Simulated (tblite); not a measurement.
Computed values, GFN2-xTB/tblite, gas phase, harmonic and unscaled. Against measured fundamentals such values can be off by several per cent, at times by over 20. Modes of hydrogen on silicon can be 10 to 20 % off. One conformer each. Thermal functions are those of the rigid rotor and harmonic oscillator, without mixing of conformers.

Question: Order these by their zero-point energy, highest first (kcal/mol).
A. `C=C(O)C=O`
B. `C[C@@]12[C@@H]3[C@H]4[C@@H]3[C@]1(Cl)[C@H]42`
C. `OB(O)c1ccc(Br)cc1`
D. `CO[SiH2][Si@H](O)SC`
E. `s1c(ccc1C(=O)Cl)C#C`

Answer: D (74.4), B (72.4), C (69.0), E (46.3), A (39.9).

| SMILES | atoms | mass (u) | symmetry number | modes under 300 cm⁻¹ | ZPE (kcal/mol) | S translation (cal/(mol K)) | S rotation | S vibration | S | Cp |
| --- | --- | --- | --- | --- | --- | --- | --- | --- | --- | --- |
| CO[SiH2][Si@H](O)SC | 17 | 153.99 | 1 | 11 | 74.4 | 39.0 | 28.7 | 29.6 | 97.4 | 34.6 |
| C[C@@]12[C@@H]3[C@H]4[C@@H]3[C@]1(Cl)[C@H]42 | 15 | 126.02 | 1 | 4 | 72.4 | 38.5 | 27.1 | 7.9 | 73.4 | 19.5 |
| OB(O)c1ccc(Br)cc1 | 16 | 199.96 | 2 | 6 | 69.0 | 39.8 | 28.4 | 17.4 | 85.6 | 27.6 |
| C#Cc1ccc(C(=O)Cl)s1 | 13 | 169.96 | 1 | 6 | 46.3 | 39.3 | 29.3 | 17.4 | 86.0 | 27.6 |
| C=C(O)C=O | 9 | 72.02 | 1 | 2 | 39.9 | 36.8 | 24.0 | 3.9 | 64.7 | 15.0 |

Entropies and Cp are for 200 K and 1 bar.

Run times: 4 of the runs behind this (GFN2-xTB harmonic vibrations; inputs of 9 to 17 atoms) took 0.14 to 2.2 s of wall time each, on one thread of various AMD EPYC, Arm Neoverse and Intel Xeon processors. The hosts were shared with other jobs, which can slow a run.
